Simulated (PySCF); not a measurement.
Al(F)(OH)2(HOMe) (CH6AlFO3), SMILES CO.[OH][Al]([OH])[F] (of its parts, which are bonded in the computed structure), neutral, multiplicity 1. Atoms are numbered in the order given.

```xyz
12

Al    -0.0941     0.5610    -0.2618
F      1.1922     1.6195    -0.4515
O     -1.0489     0.7846     1.1469
H     -1.0684     1.6107     1.6298
O     -0.7712    -0.1024    -1.7069
H     -0.9504     0.3863    -2.5095
C      0.2737    -1.9380     1.3025
O      0.5718    -1.2148     0.1095
H     -0.7470    -2.3443     1.2668
H      0.3285    -1.2202     2.1278
H      1.0074    -2.7447     1.4382
H      0.2677    -1.6679    -0.6963
```

Geometry: PBE0-D3(BJ)/def2-SVP. One conformer was computed; it need not be the lowest.

Method: B3LYP/def2-TZVP (PySCF).

ESP charges are fitted to the potential on shells at 1.4 to 2.0 van der Waals radii. Atomic charges (e):

```json
[
 {"atom": "Al1", "Löwdin": "-0.50", "ESP fit": "1.15", "meta-Löwdin": "1.29"},
 {"atom": "F2", "Löwdin": "-0.05", "ESP fit": "-0.51", "meta-Löwdin": "-0.56"},
 {"atom": "O3", "Löwdin": "-0.14", "ESP fit": "-0.84", "meta-Löwdin": "-0.82"},
 {"atom": "H4", "Löwdin": "0.17", "ESP fit": "0.40", "meta-Löwdin": "0.34"},
 {"atom": "O5", "Löwdin": "-0.16", "ESP fit": "-0.91", "meta-Löwdin": "-0.83"},
 {"atom": "H6", "Löwdin": "0.17", "ESP fit": "0.43", "meta-Löwdin": "0.34"},
 {"atom": "C7", "Löwdin": "-0.30", "ESP fit": "-0.05", "meta-Löwdin": "-0.11"},
 {"atom": "O8", "Löwdin": "0.21", "ESP fit": "-0.41", "meta-Löwdin": "-0.44"},
 {"atom": "H9", "Löwdin": "0.12", "ESP fit": "0.11", "meta-Löwdin": "0.13"},
 {"atom": "H10", "Löwdin": "0.13", "ESP fit": "0.12", "meta-Löwdin": "0.15"},
 {"atom": "H11", "Löwdin": "0.11", "ESP fit": "0.07", "meta-Löwdin": "0.12"},
 {"atom": "H12", "Löwdin": "0.23", "ESP fit": "0.43", "meta-Löwdin": "0.38"}
]
```
